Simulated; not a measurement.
Reactions of `C[O][SnH]([F])[Cl]`.

Calculated with an electronic-structure code (gas phase, PBE0-D4/def2-TZVP geometries, no zero-point term in ΔE). CCSD(T)/CBS adds triple-zeta CCSD(T) − MP2 to the extrapolated MP2 energy (def2 sets, frozen cores). This one scheme is used for every species. DFT in def2-TZVPP. Elements past krypton have def2 core potentials. For Br, Sn outer-core shells are correlated without core-valence functions, which leaves a few kJ/mol of doubt a bond. Scalar relativity is left out up to krypton. One conformer a species, not always the lowest.

```json
{"reaction": "`C[O][SnH]([F])[Cl]` + CH₃OH → `C[O][SnH]([Cl])[O]C` + H–F", "ωB97M-V (kcal/mol)": "9.0", "CCSD/CBS(def2) (kcal/mol)": "7.3", "CCSD(T)/CBS(def2) (kcal/mol)": "6.6"}
{"reaction": "`C[O][SnH]([F])[Cl]` + H₂S → `C[O][SnH]([SH])[Cl]` + H–F", "ωB97M-V (kcal/mol)": "-1.0", "CCSD/CBS(def2) (kcal/mol)": "-2.2", "CCSD(T)/CBS(def2) (kcal/mol)": "-2.8"}
{"reaction": "`C[O][SnH]([F])[Cl]` → `[F][Sn][Cl]` + CH₃OH", "ωB97M-V (kcal/mol)": "-5.6", "CCSD/CBS(def2) (kcal/mol)": "-5.1", "CCSD(T)/CBS(def2) (kcal/mol)": "-4.0"}
{"reaction": "`C[O][SnH]([F])[Cl]` + HBr → `[F][SnH]([Cl])[Br]` + CH₃OH", "ωB97M-V (kcal/mol)": "-17.3", "CCSD/CBS(def2) (kcal/mol)": "-17.5", "CCSD(T)/CBS(def2) (kcal/mol)": "-16.9"}
{"reaction": "`C[O][SnH]([F])[Cl]` + CH₃OH → `C[O][SnH]([F])[O]C` + HCl", "ωB97M-V (kcal/mol)": "16.9", "CCSD/CBS(def2) (kcal/mol)": "16.2", "CCSD(T)/CBS(def2) (kcal/mol)": "15.7"}
{"reaction": "`C[O][SnH]([F])[Cl]` + H₂O → `C[O][SnH]([OH])[Cl]` + H–F", "ωB97M-V (kcal/mol)": "8.6", "CCSD/CBS(def2) (kcal/mol)": "7.8", "CCSD(T)/CBS(def2) (kcal/mol)": "7.5"}
{"reaction": "`C[O][SnH]([F])[Cl]` + `CNBS` → `C[NH][SnH]([F])[Cl]` + `COBS`", "ωB97M-V (kcal/mol)": "3.9", "CCSD/CBS(def2) (kcal/mol)": "3.8", "CCSD(T)/CBS(def2) (kcal/mol)": "4.0"}
{"reaction": "`C[O][SnH]([F])[Cl]` + `N=C([SiH3])O[SiH3]` → `C[O][SnH]([Cl])[O][SiH3]` + `N=C(F)[SiH3]`", "ωB97M-V (kcal/mol)": "9.1", "CCSD/CBS(def2) (kcal/mol)": "8.3", "CCSD(T)/CBS(def2) (kcal/mol)": "8.6"}
{"reaction": "`C[O][SnH]([F])[Cl]` + H₂S → `[F][SnH]([SH])[Cl]` + CH₃OH", "ωB97M-V (kcal/mol)": "-8.8", "CCSD/CBS(def2) (kcal/mol)": "-8.3", "CCSD(T)/CBS(def2) (kcal/mol)": "-8.1"}
{"reaction": "`C[O][SnH]([F])[Cl]` + CH₃NH₂ → `C[NH][SnH]([Cl])[O]C` + H–F", "ωB97M-V (kcal/mol)": "14.7", "CCSD/CBS(def2) (kcal/mol)": "12.9", "CCSD(T)/CBS(def2) (kcal/mol)": "12.2"}
```

Largest T1 diagnostic: 0.016, for `[F][Sn][Cl]`.

Wall times of runs on species here (2 to 14 atoms): PBE0-D4/def2-TZVPP single point (22 runs), 0.15 to 10 s each on 2 to 4 threads, plus one NVIDIA H100 GPU for 4 of the runs; wB97M-V/def2-TZVPP single point (22 runs), 0.55 to 21 s each on 2 to 4 threads, plus one NVIDIA H100 GPU for 4 of the runs; CCSD(T)/def2-TZVPP single point (22 runs), 0.25 s to 3.9 min each on 2 to 4 threads, plus one NVIDIA H100 GPU for 6 of the runs; PBE0-D4/def2-TZVP vibrational analysis (16 runs), 0.8 s to 2.5 min each on 2 to 4 threads. They ran on various AMD EPYC and Arm Neoverse processors (where recorded). Some hosts and some GPUs were shared, and the program was a development build.
